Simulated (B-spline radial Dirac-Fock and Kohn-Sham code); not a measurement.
**Scattering functions of Bk²⁴⁺**

System: Bk²⁴⁺, 1s2 2s2 2p6 3s2 3p6 3d10 4s2 4p6 4d10 4f14 5s2 5p6 5d5.

These are calculated numbers from a radial B-spline solver; the model is Dirac-Fock densities. f₀ is the Fourier transform of the spherical electron density, S the Waller-Hartree incoherent function, and s = sin θ/λ. The electron scattering factor follows from the Mott-Bethe formula f_e = 0.023934 Å⁻¹·(Z − f₀)/s².

```
s (Å⁻¹)      f₀       S  f_e (Å)
      0  73.000   0.000        –
   0.05  72.809   0.159  231.594
    0.1  72.242   0.625   59.255
   0.15  71.318   1.371   27.319
    0.2  70.063   2.357   16.118
   0.25  68.515   3.532   10.908
    0.3  66.719   4.845    8.053
   0.35  64.720   6.246    6.307
    0.4  62.571   7.696    5.150
   0.45  60.319   9.162    4.335
    0.5  58.010  10.623    3.733
    0.6  53.388  13.485    2.900
    0.7  48.965  16.240    2.346
    0.8  44.902  18.883    1.948
    0.9  41.262  21.400    1.647
      1  38.042  23.764    1.411
    1.1  35.194  25.953    1.223
    1.2  32.659  27.959    1.069
    1.4  28.308  31.489    0.839
    1.6  24.686  34.558    0.676
    1.8  21.677  37.343    0.556
      2  19.242  39.932    0.465
    2.5  15.260  45.713    0.313
      3  13.036  50.484    0.223
    3.5  11.325  54.167    0.167
      4   9.719  56.941    0.131
      5   7.088  60.845    0.086
      6   5.571  63.551    0.061
```

f₀ starts at the number of electrons, 73, and has fallen to half at s ≈ 1.05 Å⁻¹. The sum of ⟨r²⟩ over the electrons is 10.39 bohr². For an ion f_e diverges as s goes to zero, because of the net charge.
